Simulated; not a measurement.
The gradient vanishes at this geometry of ClH5Si3 (point group Cs).

```xyz
9

Si     2.1727    -0.5245     0.0500
Cl     0.5517     2.7200    -0.1464
Si    -1.8237    -0.1090    -0.0113
Si     0.3877     0.6574    -0.0330
H      2.0531    -1.9918     0.1306
H      3.5381     0.0281     0.0321
H     -2.7063     1.0773    -0.0859
H     -2.0752    -0.9959    -1.1710
H     -2.0981    -0.8617     1.2349
```
Charge 0, spin multiplicity 1.

Question: A frequency calculation with B3LYP (VWN5)/def2-TZVP, restricted as run follows. What does it show?

Answer: Saddle of order 2, 143i, 104i cm⁻¹. Vibrational wavenumbers (cm⁻¹): 143i, 104i, 103, 136, 281, 345, 372, 457, 513, 538, 574, 640, 879, 906, 938, 952, 2223, 2232, 2242, 2255, 2287. The lowest imaginary mode moves mainly H5, H9, H8, H6. Stepping along it and relaxing lowers the energy by 10.23 kJ/mol: the bonds are kept (that point against this one: Si–Si 2.19/2.34 against 2.14/2.34 Å; Cl–Si–Si–H torsions 35/53/67/170/174° against 0/120/180°), and the point group is then C1 (minimum). Another start of this set ends 36.51 kJ/mol lower than the final point (Cl[SiH]1[SiH2][SiH2]1; Cs).
